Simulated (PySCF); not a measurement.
HSe, charge -1, singlet, at a GFN2-xTB geometry (a state made from the parent by changing its charge), with bond 2-1 at 3.0 times its length; PySCF with PBE0/pcseg-1.

The PySCF input:
```python
from pyscf import gto, scf, dft

mol = gto.M(
    atom='''
Se   -0.000000   -0.000000   -0.039285
H     0.000000    0.000000    4.085647
''',
    basis='pcseg-1',
    charge=-1,
    spin=0,
    verbose=4,
)

mf = dft.RKS(mol)
mf.xc = 'pbe0'
mf.kernel()
mo_i, mo_e, stable_i, stable_e = mf.stability(internal=True, external=True, return_status=True, nroots=6, tol=1e-6)
print('internally stable:', stable_i, ' externally stable:', stable_e)
if not stable_e:
    umf = mf.to_uhf() if not hasattr(mf, 'xc') else mf.to_uks()
    umf.scf_summary = {}
    umf.kernel(umf.make_rdm1(mo_e, umf.mo_occ))
```

**Question.** Predict the main parts of the log of this PySCF run.

**Answer.** 
```
PySCF version 2.14.0

[INPUT] verbose = 4
[INPUT] num. atoms = 2
[INPUT] num. electrons = 36
[INPUT] charge = -1
[INPUT] spin (= nelec alpha-beta = 2S) = 0
[INPUT] symmetry False subgroup None
[INPUT] Mole.unit = angstrom
[INPUT] Symbol           X                Y                Z      unit          X                Y                Z       unit  Magmom
[...]
nuclear repulsion = 4.36177497502504
number of shells = 5
number of NR pGTOs = 89
number of NR cGTOs = 32
basis = pcseg-1
ecp = {}

******** <class 'pyscf.dft.rks.RKS'> ********
method = RKS
initial guess = minao
damping factor = 0
level_shift factor = 0
DIIS = <class 'pyscf.scf.diis.CDIIS'>
diis_start_cycle = 1
diis_space = 8
diis_damp = 0
SCF conv_tol = 1e-09
SCF conv_tol_grad = None
SCF max_cycles = 50
direct_scf = True
direct_scf_tol = 1e-13
XC library pyscf.dft.libxc version 7.1.2
    S. Lehtola, C. Steigemann, M. J. T. Oliveira, and M. A. L. Marques,  SoftwareX 7, 1–5 (2018)
XC functionals = pbe0
    C. Adamo and V. Barone,  J. Chem. Phys. 110, 6158 (1999)
    M. Ernzerhof and G. E. Scuseria,  J. Chem. Phys. 110, 5029 (1999)
radial grids:
    Treutler-Ahlrichs [JCP 102, 346 (1995); DOI:10.1063/1.469408] (M4) radial grids

becke partition: Becke, JCP 88, 2547 (1988); DOI:10.1063/1.454033
pruning grids: <function nwchem_prune>
grids dens level: 3
symmetrized grids: False
atomic radii adjust function: <function treutler_atomic_radii_adjust>
small_rho_cutoff = 0
Set gradient conv threshold to 3.16228e-05
Initial guess from minao.
tot grids = 30232
init E= -2400.3038604937
cycle= 1 E= -2400.91002636596  delta_E= -0.606  |g|= 0.594  |ddm|= 1.15

cycle= 2 E= -2400.29178420049  delta_E= 0.618  |g|= 1.54  |ddm|= 3.74
cycle= 3 E= -2401.20476754638  delta_E= -0.913  |g|= 0.596  |ddm|= 2.53
cycle= 4 E= -2401.31163740271  delta_E= -0.107  |g|= 0.319  |ddm|= 0.645
cycle= 5 E= -2400.87823304374  delta_E= 0.433  |g|= 0.599  |ddm|= 2.13
cycle= 6 E= -2400.88069404061  delta_E= -0.00246  |g|= 0.594  |ddm|= 0.0115
cycle= 7 E= -2400.90045936864  delta_E= -0.0198  |g|= 0.55  |ddm|= 0.104
cycle= 8 E= -2401.30450611374  delta_E= -0.404  |g|= 0.337  |ddm|=  2.1
cycle= 9 E= -2400.91369154219  delta_E= 0.391  |g|= 0.528  |ddm|= 2.09
cycle= 10 E= -2401.33875188971  delta_E= -0.425  |g|= 0.207  |ddm|= 2.06
cycle= 11 E= -2401.33661472341  delta_E= 0.00214  |g|= 0.217  |ddm|= 0.0273
cycle= 12 E= -2400.97129932901  delta_E= 0.365  |g|= 0.456  |ddm|= 2.05
[...]
SCF not converged.
<class 'pyscf.dft.rks.RKS'> wavefunction has an internal instability
<class 'pyscf.dft.rks.RKS'> wavefunction has an real -> complex instability
<class 'pyscf.dft.rks.RKS'> wavefunction has an RHF/RKS -> UHF/UKS instability
internally stable: False  externally stable: False
[...]
SCF max_cycles = 50
direct_scf = True
direct_scf_tol = 1e-13
number electrons alpha = 18  beta = 18
XC library pyscf.dft.libxc version 7.1.2
    S. Lehtola, C. Steigemann, M. J. T. Oliveira, and M. A. L. Marques,  SoftwareX 7, 1–5 (2018)
XC functionals = pbe0
    C. Adamo and V. Barone,  J. Chem. Phys. 110, 6158 (1999)
    M. Ernzerhof and G. E. Scuseria,  J. Chem. Phys. 110, 5029 (1999)
radial grids:
    Treutler-Ahlrichs [JCP 102, 346 (1995); DOI:10.1063/1.469408] (M4) radial grids

becke partition: Becke, JCP 88, 2547 (1988); DOI:10.1063/1.454033
pruning grids: <function nwchem_prune>
grids dens level: 3
symmetrized grids: False
atomic radii adjust function: <function treutler_atomic_radii_adjust>
small_rho_cutoff = 0
Set gradient conv threshold to 3.16228e-05
init E= -2401.46560857139
cycle= 1 E= -2401.48506108016  delta_E= -0.0195  |g|= 0.0332  |ddm|= 0.406
cycle= 2 E= -2401.48685995543  delta_E= -0.0018  |g|= 0.0555  |ddm|= 0.333
cycle= 3 E= -2401.49047804129  delta_E= -0.00362  |g|= 0.00812  |ddm|= 0.158
cycle= 4 E= -2401.49080501309  delta_E= -0.000327  |g|= 0.00593  |ddm|= 0.0623
cycle= 5 E= -2401.49084284524  delta_E= -3.78e-05  |g|= 0.00361  |ddm|= 0.0179
cycle= 6 E= -2401.49085771622  delta_E= -1.49e-05  |g|= 0.000825  |ddm|= 0.00729
cycle= 7 E= -2401.49085851324  delta_E= -7.97e-07  |g|= 0.000235  |ddm|= 0.00185
cycle= 8 E= -2401.49085860497  delta_E= -9.17e-08  |g|= 0.000131  |ddm|= 0.00131
cycle= 9 E= -2401.49085865212  delta_E= -4.71e-08  |g|= 4.42e-05  |ddm|= 0.00053
cycle= 10 E= -2401.49085866878  delta_E= -1.67e-08  |g|= 4.08e-05  |ddm|= 0.000279
cycle= 11 E= -2401.49085869366  delta_E= -2.49e-08  |g|= 4.06e-05  |ddm|= 0.000417
cycle= 12 E= -2401.4908592428  delta_E= -5.49e-07  |g|= 3.94e-05  |ddm|= 0.0101
cycle= 13 E= -2401.49086004401  delta_E= -8.01e-07  |g|= 6.03e-05  |ddm|= 0.021
cycle= 14 E= -2401.49086008629  delta_E= -4.23e-08  |g|= 7.77e-05  |ddm|= 0.00176
cycle= 15 E= -2401.49086040826  delta_E= -3.22e-07  |g|= 9.37e-05  |ddm|= 0.0241
cycle= 16 E= -2401.49086040892  delta_E= -6.63e-10  |g|= 8.91e-05  |ddm|= 0.00091
cycle= 17 E= -2401.49086041666  delta_E= -7.74e-09  |g|= 3.98e-05  |ddm|= 0.0014
cycle= 18 E= -2401.49086042557  delta_E= -8.9e-09  |g|= 1.82e-05  |ddm|= 0.00317
cycle= 19 E= -2401.49086042627  delta_E= -7.08e-10  |g|= 4.94e-06  |ddm|= 0.000635
Extra cycle  E= -2401.49086042622  delta_E= 5.14e-11  |g|= 9.28e-06  |ddm|= 4.02e-05
converged SCF energy = -2401.49086042622  <S^2> = 1.0059409  2S+1 = 2.2413754
```

The run did not converge; its last values are not results.
